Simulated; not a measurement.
Relaxation of C2H9NSi (intended: SMILES CCN[SiH3]; torsions set: C1-C2-N3-Si4 = 180 deg, H5-C1-C2-N3 = 120 deg, C2-N3-Si4-H11 = 180 deg). Method: PBE0/def2-TZVP, restricted as run.

Input:
```yaml
crystal:
  periodic: [false, false, false]
  atoms:
    - { symbol: C, position_ang: [-1.9224, 0.4645, -0.1832] }
    - { symbol: C, position_ang: [-0.4933, 0.0319, -0.489] }
    - { symbol: N, position_ang: [0.3497, 0.2154, 0.694] }
    - { symbol: Si, position_ang: [2.0326, -0.2977, 0.3226] }
    - { symbol: H, position_ang: [-2.2252, 1.2888, -0.8634] }
    - { symbol: H, position_ang: [-2.6122, -0.3933, -0.3297] }
    - { symbol: H, position_ang: [-2.0018, 0.8109, 0.8692] }
    - { symbol: H, position_ang: [-0.4993, -1.0365, -0.8044] }
    - { symbol: H, position_ang: [-0.1159, 0.656, -1.33] }
    - { symbol: H, position_ang: [0.0056, -0.4286, 1.4432] }
    - { symbol: H, position_ang: [2.8735, -0.1109, 1.5141] }
    - { symbol: H, position_ang: [2.565, 0.5164, -0.7805] }
    - { symbol: H, position_ang: [2.0439, -1.717, -0.0629] }
basis:
  gaussian: { orbitals: def2-TZVP }
hamiltonian:
  xc: pbe0
magnetization:
  spin_polarized: false
relax:
  f_tol: 0.004
  max_steps: 150
  escape_saddle: false
```

Output:

```
[...]
the calculation of the forces begins
reference -11582.43575417 eV, -425.6466631089 hartree; 21, 21 occupied and 163, 163 virtual orbitals, 1179 factors
relax step  12: F+E_penalty+E_count = -11582.43571874 eV  Δ(F+E_penalty+E_count) = +1.480e-1 eV  max|allowed force component| = 1.386e0 eV/Å  Δτ_max = 0.1997 Å  (29 SCF iters, rejected (line search))
these checks for a lower state are left out or cut short: starts, cluster_reference, orbital_swaps, neighbouring_geometries, increment
integrals: 0.09 GiB planned
1179 factors; their error is unknown
mean field: 0.88 GiB planned
mean field evaluation 96: about -11582.5752 eV, gradient 5.3e-2 eV
mean field -11582.59774852 eV, -425.6526162912 hartree, gradient 8.9e-6 eV, S^2 0.000000; 0 other end points of the search recorded, 0 dependent functions left out
the calculation of the forces begins
reference -11582.59778392 eV, -425.6526175923 hartree; 21, 21 occupied and 163, 163 virtual orbitals, 1179 factors
relax step  13: F+E_penalty+E_count = -11582.59774852 eV  Δ(F+E_penalty+E_count) = -1.406e-2 eV  max|allowed force component| = 9.021e-2 eV/Å  Δτ_max = 0.0954 Å  (30 SCF iters, accepted)
these checks for a lower state are left out or cut short: starts, cluster_reference, orbital_swaps, neighbouring_geometries, increment
integrals: 0.09 GiB planned
1179 factors; their error is unknown
mean field: 0.88 GiB planned
mean field -11582.59878202 eV, -425.6526542719 hartree, gradient 8.4e-6 eV, S^2 0.000000; 0 other end points of the search recorded, 0 dependent functions left out
the calculation of the forces begins
reference -11582.59881745 eV, -425.6526555740 hartree; 21, 21 occupied and 163, 163 virtual orbitals, 1179 factors
relax step  14: F+E_penalty+E_count = -11582.59878202 eV  Δ(F+E_penalty+E_count) = -1.034e-3 eV  max|allowed force component| = 8.678e-2 eV/Å  Δτ_max = 0.0357 Å  (30 SCF iters, accepted)
these checks for a lower state are left out or cut short: starts, cluster_reference, orbital_swaps, neighbouring_geometries, increment
integrals: 0.09 GiB planned
1179 factors; their error is unknown
mean field: 0.88 GiB planned
mean field -11582.59901982 eV, -425.6526630109 hartree, gradient 8.4e-6 eV, S^2 0.000000; 0 other end points of the search recorded, 0 dependent functions left out
the calculation of the forces begins
reference -11582.59905530 eV, -425.6526643147 hartree; 21, 21 occupied and 163, 163 virtual orbitals, 1179 factors
relax step  15: F+E_penalty+E_count = -11582.59901982 eV  Δ(F+E_penalty+E_count) = -2.378e-4 eV  max|allowed force component| = 8.464e-2 eV/Å  Δτ_max = 0.0406 Å  (30 SCF iters, accepted)
these checks for a lower state are left out or cut short: starts, cluster_reference, orbital_swaps, neighbouring_geometries, increment
integrals: 0.09 GiB planned
1179 factors; their error is unknown
mean field: 0.88 GiB planned
mean field -11582.59921075 eV, -425.6526700272 hartree, gradient 8.5e-6 eV, S^2 0.000000; 0 other end points of the search recorded, 0 dependent functions left out
the calculation of the forces begins
reference -11582.59924624 eV, -425.6526713317 hartree; 21, 21 occupied and 163, 163 virtual orbitals, 1179 factors
relax step  16: F+E_penalty+E_count = -11582.59921075 eV  Δ(F+E_penalty+E_count) = -1.909e-4 eV  max|allowed force component| = 3.710e-2 eV/Å  Δτ_max = 0.0178 Å  (30 SCF iters, accepted)
these checks for a lower state are left out or cut short: starts, cluster_reference, orbital_swaps, neighbouring_geometries, increment
integrals: 0.09 GiB planned
1179 factors; their error is unknown
mean field: 0.88 GiB planned
mean field evaluation 128: about -11582.5993 eV, gradient 8.4e-6 eV
mean field -11582.59934821 eV, -425.6526750789 hartree, gradient 8.5e-6 eV, S^2 0.000000; 0 other end points of the search recorded, 0 dependent functions left out
the calculation of the forces begins
reference -11582.59938370 eV, -425.6526763832 hartree; 21, 21 occupied and 163, 163 virtual orbitals, 1179 factors
relax step  17: F+E_penalty+E_count = -11582.59934821 eV  Δ(F+E_penalty+E_count) = -1.375e-4 eV  max|allowed force component| = 1.800e-2 eV/Å  Δτ_max = 0.0083 Å  (31 SCF iters, accepted)
these checks for a lower state are left out or cut short: starts, cluster_reference, orbital_swaps, neighbouring_geometries, increment
integrals: 0.09 GiB planned
1179 factors; their error is unknown
mean field: 0.88 GiB planned
mean field -11582.59937110 eV, -425.6526759200 hartree, gradient 8.5e-6 eV, S^2 0.000000; 0 other end points of the search recorded, 0 dependent functions left out
the calculation of the forces begins
reference -11582.59940658 eV, -425.6526772241 hartree; 21, 21 occupied and 163, 163 virtual orbitals, 1179 factors
relax step  18: F+E_penalty+E_count = -11582.59937110 eV  Δ(F+E_penalty+E_count) = -2.289e-5 eV  max|allowed force component| = 8.336e-3 eV/Å  Δτ_max = 0.0043 Å  (31 SCF iters, accepted)
these checks for a lower state are left out or cut short: starts, cluster_reference, orbital_swaps, neighbouring_geometries, increment
integrals: 0.09 GiB planned
1179 factors; their error is unknown
mean field: 0.88 GiB planned
mean field -11582.59938672 eV, -425.6526764943 hartree, gradient 8.5e-6 eV, S^2 0.000000; 0 other end points of the search recorded, 0 dependent functions left out
the calculation of the forces begins
reference -11582.59942221 eV, -425.6526777982 hartree; 21, 21 occupied and 163, 163 virtual orbitals, 1179 factors
relax step  19: F+E_penalty+E_count = -11582.59938672 eV  Δ(F+E_penalty+E_count) = -1.563e-5 eV  max|allowed force component| = 5.306e-3 eV/Å  Δτ_max = 0.0063 Å  (32 SCF iters, accepted)
these checks for a lower state are left out or cut short: starts, cluster_reference, orbital_swaps, neighbouring_geometries, increment
integrals: 0.09 GiB planned
1179 factors; their error is unknown
mean field: 0.88 GiB planned
mean field -11582.59939090 eV, -425.6526766476 hartree, gradient 8.4e-6 eV, S^2 0.000000; 0 other end points of the search recorded, 0 dependent functions left out
the calculation of the forces begins
reference -11582.59942637 eV, -425.6526779513 hartree; 21, 21 occupied and 163, 163 virtual orbitals, 1179 factors
relax step  20: F+E_penalty+E_count = -11582.59939090 eV  Δ(F+E_penalty+E_count) = -4.173e-6 eV  max|allowed force component| = 8.255e-3 eV/Å  Δτ_max = 0.0070 Å  (31 SCF iters, accepted)
these checks for a lower state are left out or cut short: starts, cluster_reference, orbital_swaps, neighbouring_geometries, increment
integrals: 0.09 GiB planned
1179 factors; their error is unknown
mean field: 0.88 GiB planned
mean field -11582.59939528 eV, -425.6526768087 hartree, gradient 8.5e-6 eV, S^2 0.000000; 0 other end points of the search recorded, 0 dependent functions left out
the calculation of the forces begins
reference -11582.59943076 eV, -425.6526781125 hartree; 21, 21 occupied and 163, 163 virtual orbitals, 1179 factors
relax step  21: F+E_penalty+E_count = -11582.59939528 eV  Δ(F+E_penalty+E_count) = -4.384e-6 eV  max|allowed force component| = 2.730e-3 eV/Å  Δτ_max = 0.0009 Å  (32 SCF iters, accepted)
integrals: 0.09 GiB planned
1179 factors; their error is unknown
mean field: 0.88 GiB planned
mean field evaluation 160: about -11582.5991 eV, gradient 4.3e-1 eV
mean field -11582.59939528 eV, -425.6526768087 hartree, gradient 8.5e-6 eV, S^2 0.000000; 1 other end points of the search recorded, 0 dependent functions left out
the calculation of the forces begins
reference -11582.59943076 eV, -425.6526781125 hartree; 21, 21 occupied and 163, 163 virtual orbitals, 1179 factors
Total energy: -11582.59943076 eV, -425.6526781125 hartree
Atom 0 at    -1.870420     0.590728    -0.166966 Å, force    -0.000139    -0.000654    -0.000157 eV/Å
Atom 1 at    -0.579132    -0.091950    -0.575017 Å, force     0.001477     0.001220     0.001317 eV/Å
Atom 2 at     0.327548    -0.253268     0.544929 Å, force    -0.002730    -0.000836     0.000516 eV/Å
Atom 3 at     2.035412    -0.315383     0.387723 Å, force     0.000736     0.000608    -0.001350 eV/Å
Atom 4 at    -2.537019     0.710909    -1.024497 Å, force     0.000212    -0.000087     0.000085 eV/Å
Atom 5 at    -2.401595    -0.000658     0.584903 Å, force    -0.000109     0.000205    -0.000102 eV/Å
Atom 6 at    -1.668422     1.575095     0.260218 Å, force     0.000081    -0.000092    -0.000170 eV/Å
Atom 7 at    -0.811129    -1.052352    -1.059127 Å, force    -0.000367    -0.000188    -0.000157 eV/Å
Atom 8 at    -0.071507     0.515171    -1.332807 Å, force    -0.000120     0.000004    -0.000063 eV/Å
Atom 9 at    -0.090114    -0.731196     1.328962 Å, force     0.000522     0.000355    -0.000424 eV/Å
Atom 10 at     2.606663    -0.355238     1.759047 Å, force    -0.000034    -0.000426    -0.000193 eV/Å
Atom 11 at     2.491945     0.899721    -0.340034 Å, force     0.000147    -0.000354    -0.000010 eV/Å
Atom 12 at     2.567970    -1.491678    -0.367333 Å, force     0.000326     0.000245     0.000707 eV/Å
Dipole moment:    -0.257872    -0.077083     0.005932 e Å
```

Vibrations at the relaxed geometry, end of the output:

```
Atom 5 at    -2.401595    -0.000658     0.584903 Å, force    -0.000194     0.000279    -0.000083 eV/Å
Atom 6 at    -1.668422     1.575095     0.260217 Å, force     0.000032    -0.000072    -0.000188 eV/Å
Atom 7 at    -0.811129    -1.052352    -1.059127 Å, force    -0.000353    -0.000186    -0.000182 eV/Å
Atom 8 at    -0.071508     0.515171    -1.332807 Å, force    -0.000097     0.000011    -0.000017 eV/Å
Atom 9 at    -0.090114    -0.731197     1.328962 Å, force     0.000610     0.000362    -0.000332 eV/Å
Atom 10 at     2.606663    -0.355238     1.759047 Å, force    -0.000061    -0.000449    -0.000180 eV/Å
Atom 11 at     2.491945     0.899721    -0.340034 Å, force     0.000103    -0.000361    -0.000020 eV/Å
Atom 12 at     2.567970    -1.491678    -0.367333 Å, force     0.000322     0.000240     0.000672 eV/Å
Dipole moment:    -0.257873    -0.077082     0.005932 e Å
Vibrations: 61.30 123.98 185.19 268.14 365.47 434.48 675.42 698.11 788.11 836.46 914.44 958.25 967.18 986.36 1094.38 1130.32 1171.54 1292.84 1370.16 1401.36 1432.98 1481.72 1486.89 1506.98 2167.28 2215.55 2229.87 2984.64 3043.60 3055.21 3115.82 3132.82 3611.44 cm⁻¹, zero-point energy 2.925300 eV
```

Outcome: the intended bonds are there; minimum. Bonds are judged by distance (1.2 times the sum of covalent radii, 1.32 for bridging hydrogen, 1.5 where pieces are held stiffly; atoms across a flat four-ring of two O, N, S or halogen bridges, and doubly bridged s-block atoms, are not joined).
